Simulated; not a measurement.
Relaxation path of Hf(OH)3 (intended: SMILES [OH][Hf]([OH])[OH]) (reference geometry (rough xTB geometry)). Level of theory: PBE0/def2-TZVP with def2 ECPs, unrestricted.

```xyz
7

Hf     0.1196    -0.2572     0.2897
O      1.6034    -0.3366    -0.8337
H      1.6182     0.2281    -1.6162
O     -0.3841    -1.0499     1.8934
H     -1.2383    -0.8250     2.2795
O     -1.0027     0.9411    -0.5814
H     -0.7160     1.2995    -1.4312
```
Charge 0, spin multiplicity 2.

Energy above the end point at the optimiser's evaluations (trial steps that it rejected included):

(evaluation, kcal/mol): (1, 25.16); (3, 6.97); (4, 4.16); (6, 1.17); (8, 0.02); (9, 2.33); (11, 0.00); (12, 0.00); (14, 0.00); (16, 0.00); (17, 0.00); (19, 0.00)

Distances along the way (Å):

| evaluation | Hf1–H7 |
|---|---|
| 1 | 2.47 |
| 4 | 2.70 |
| 8 | 2.87 |
| 11 | 2.87 |
| 15 | 2.87 |
| 19 | 2.87 |

Outcome: it keeps its bonds (Hf1–H7 is a non-bonded distance to a hydroxyl hydrogen, which grows as all three bent Hf–O–H units open to nearly linear); minimum (C3h). Spin–orbit coupling is left out, which matters for heavy atoms. The multiplicity was held at 2; other spin states were not compared, and one may lie lower. <S²> = 0.75.
